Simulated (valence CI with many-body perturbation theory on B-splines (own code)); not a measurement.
## Mc50+: calculated level list

Method: configuration interaction combined with many-body perturbation theory (CI+MBPT): five valence electrons over a frozen Dirac-Fock core [Kr] 4d10 4f14, radial functions for each j: 9 s, 9 p, 8 d, 6 f, 3 g, 1 h, with the one-electron correlation potential Σ1, the two-electron term Σ2, the three-electron term Σ3, Breit, model QED; selected CI, second order for the rest (own B-spline code, finite nucleus).

The last digits are not significant, and no measured levels were compared; by estimate large intervals hold to a few tenths of a per cent, small ones and those within an open d or f shell to about a per cent. The list stops below the first excitations out of the core. The start configuration was taken from a lighter ion of the sequence.

Levels 1 to 6 of 6, with energies above the lowest level, (5s^2 5p1/2^2 5p3/2) J=3/2. "Leading %" is the weight of the configuration and term that name the level; weights of strongly mixed levels are sums over their largest components and can fall short. In the jj column 3d3/2^4 stands for four electrons in 3d with j = 3/2.

```json
{"No.": "1", "Configuration": "5s²5p³", "Term": "²P°", "J": "3/2", "E (cm⁻¹)": "0", "Leading %": "49", "Leading jj": "5s^2 5p1/2^2 5p3/2 (100 %)", "g": "1.336"}
{"No.": "2", "Configuration": "5s²5p²5d", "Term": "²D", "J": "3/2", "E (cm⁻¹)": "1452100", "Leading %": "43", "Leading jj": "5s^2 5p1/2^2 5d3/2 (100 %)", "g": "0.790"}
{"No.": "3", "Configuration": "5s²5p²5d", "Term": "²D", "J": "5/2", "E (cm⁻¹)": "1928800", "Leading %": "36", "Leading jj": "5s^2 5p1/2^2 5d5/2 (100 %)", "g": "1.198"}
{"No.": "4", "Configuration": "5s²5p³", "Term": "⁴S°", "J": "3/2", "E (cm⁻¹)": "2560500", "Leading %": "55", "Leading jj": "5s^2 5p1/2 5p3/2^2 (100 %)", "g": "1.462"}
{"No.": "5", "Configuration": "5s²5p³", "Term": "²D°", "J": "5/2", "E (cm⁻¹)": "2596000", "Leading %": "100", "Leading jj": "5s^2 5p1/2 5p3/2^2 (100 %)", "g": "1.194"}
{"No.": "6", "Configuration": "5s²5p³", "Term": "²P°", "J": "1/2", "E (cm⁻¹)": "2648400", "Leading %": "100", "Leading jj": "5s^2 5p1/2 5p3/2^2 (100 %)", "g": "0.657"}
```

The ionisation energy to 5s²5p² ³P0 of the next ion comes out as 2198.7 eV. All 6 levels together are meant to be complete up to 3227600 cm⁻¹.

Timing: the calculation behind this took 86 s of wall time on one thread of Arm Neoverse V2. The host was shared with other jobs, which can slow a run.
